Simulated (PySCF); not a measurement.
Compound: C6H3F3O.
SMILES: `C1(C(C(F)=C(F)F)=CC1)=O`

Vertical excitations from PySCF (density fitting, frozen core in the response, grid level 2 and gas phase unless stated; continuum runs use non-equilibrium linear response for the excitations) on a GFN2-xTB geometry. Reference run:

| settings | S1, eV (f) | S2, eV (f) | S3, eV (f) | S4, eV (f) | S5, eV (f) | S6, eV (f) | T1, eV (Tamm–Dancoff) | mean α (au) |
| --- | --- | --- | --- | --- | --- | --- | --- | --- |
| PBE0/def2-SVPD, full TDDFT, 6 singlets | 3.94 (0.000) | 4.65 (0.144) | 5.56 (0.001) | 6.12 (0.487) | 6.24 (0.001) | 6.45 (0.036) | 2.86 | 77.7 |

Problem. What do these settings give: mPW1PW91/STO-3G, IEF-PCM acetonitrile, level shift 0.2 Eh, full TDDFT, 1 singlet?

Solution. 
```
                                                                        settings    S1, eV (f)  S2, eV (f)  S3, eV (f)  S4, eV (f)  S5, eV (f)  S6, eV (f)  T1, eV (Tamm–Dancoff)  mean α (au)
mPW1PW91/STO-3G, IEF-PCM acetonitrile, level shift 0.2 Eh, full TDDFT, 1 singlet  4.00 (0.000)           –           –           –           –           –                   2.67         51.2
```

S1 moves by +0.06 eV; functional, basis and environment change together, so the shift can't be laid on one. States are counted by energy in each run and needn't keep their character from row to row.

Problem. Give the leading configurations of S1 (H = HOMO, L = LUMO) and the HOMO–LUMO gap of each run.

Solution. 
| settings | S1 configurations (weight) | S1 (eV) | orbital gap (eV) | S1 − gap (eV) |
| --- | --- | --- | --- | --- |
| PBE0/def2-SVPD, full TDDFT, 6 singlets | H−1→L 0.91 | 3.94 | 5.22 | -1.28 |
| mPW1PW91/STO-3G, IEF-PCM acetonitrile, level shift 0.2 Eh, full TDDFT, 1 singlet | H−1→L 0.88, H−1→L+1 0.11 | 4.00 | 4.97 | -0.97 |

One conformer (not necessarily the lowest) at the GFN2-xTB geometry, without vibrations or thermal averaging.

Shape of the structure used: `[O:1]=[C:2]1[CH2:3][CH:4]=[C:5]1[C:6]([F:7])=[C:8]([F:9])[F:10]`: C4–C5–C6–F7 0°.

Wall times with 13 atoms in the input: TDDFT mPW1PW91/STO-3G, 6.5 s; TDDFT PBE0/def2-SVPD, 42 s. They ran on one thread of Arm Neoverse V1. Each time covers all that its run computed. The hosts were shared with other jobs, which can slow a run.
